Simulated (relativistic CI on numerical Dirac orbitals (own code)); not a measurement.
# What each ingredient does to the levels of Og⁹²⁺

Base calculation: Dirac-Coulomb-Breit CI, separate exchange-only KLI orbitals for each configuration, QED by a radiative potential, unscaled Slater integrals.

Configuration list (outside the closed core [Ne]): 3s²3p⁶3d⁸, 3s²3p⁵3d⁹, 3s²3p⁴3d¹⁰, 3s3p⁶3d⁹, 3s²3p⁶3d⁷4s, 3p⁶3d¹⁰, 3s3p⁵3d¹⁰, 3s²3p⁶3d⁷4p, 3s²3p⁶3d⁷4d, 3s²3p⁶3d⁶4s², 3s²3p⁵3d⁸4s, 3s²3p⁴3d⁹4s, 3s²3p⁶3d⁷4f, 3s²3p⁶3d⁶4s4p, 3s²3p⁴3d⁹4p, 3s²3p⁵3d⁸4p. Levels of other configurations are missing.

Variants: (1) configuration mixing switched off; (2) Breit term removed. Shifts of the energy above 3s²3p⁶3d⁸ ³F4, in eV, for the lowest level and the first level of each name with at least 55 % of one term (blank where a level changes its place among those of its configuration and J or its character, or is not in the variant):

| Level | Base | Δ(1) | Δ(2) |
| --- | --- | --- | --- |
| 3s²3p⁶3d⁸ ³F4 | 0.00 | 0.00 | 0.00 |
| 3s²3p⁶3d⁸ ¹S0 | 58.98 | +2.10 | -8.03 |
| 3s²3p⁶3d⁸ ³F3 | 608.89 | -0.31 | +7.64 |
| 3s²3p⁶3d⁸ ¹G4 | 632.39 | -0.28 | +11.24 |
| 3s²3p⁶3d⁸ ³P1 | 639.37 | +0.09 | +2.96 |
| 3s²3p⁶3d⁸ ³F2 | 1230.98 | -0.31 | +16.07 |
| 3s²3p⁶3d⁸ ³P0 | 1278.00 | +0.89 | +11.11 |
| 3s²3p⁵3d⁹ ³F°4 | 1297.36 | +0.02 | +11.56 |
| 3s²3p⁵3d⁹ ³D°3 | 1345.73 | +0.78 | +10.77 |
| 3s²3p⁵3d⁹ ¹P°1 | 1367.44 | +1.34 | +7.36 |
| 3s²3p⁵3d⁹ ³P°0 | 1950.26 | +0.60 | +15.60 |
| 3s²3p⁴3d¹⁰ ³P2 | 2656.47 | -1.54 | +20.77 |
| 3s²3p⁴3d¹⁰ ¹S0 | 2695.63 | -3.15 | +17.67 |
| 3s²3p⁶3d⁷4s ⁵F4 | 4996.15 | -0.67 | +7.87 |
| 3s²3p⁶3d⁷4s ³H6 | 5017.32 | -0.93 | +16.25 |
| 3s²3p⁶3d⁷4s ¹H5 | 5022.56 | -0.64 | +15.00 |
| 3s²3p⁶3d⁷4s ³P0 | 5027.64 | +0.12 | +5.09 |
| 3s²3p⁶3d⁷4s ³F2 | 5046.64 | +0.10 | +6.14 |
| 3s²3p⁶3d⁷4s ³D1 | 5081.81 | +1.35 |  |

At this charge energies of transitions that change n are usually good to better than 1 %, and those within a shell (Δn = 0) to a few per cent.

Ionisation energy from the two ground configurations alone: base 14428.4 eV; Breit term removed 14446.1 eV.

LS names give the leading component of a level, which can be under half, so a name can repeat, a term be missing and a line seem to break the LS rules.

Time and hardware: 3 timed runs behind this took 1 to 1.4 s of wall time each, on one thread (processor not recorded).
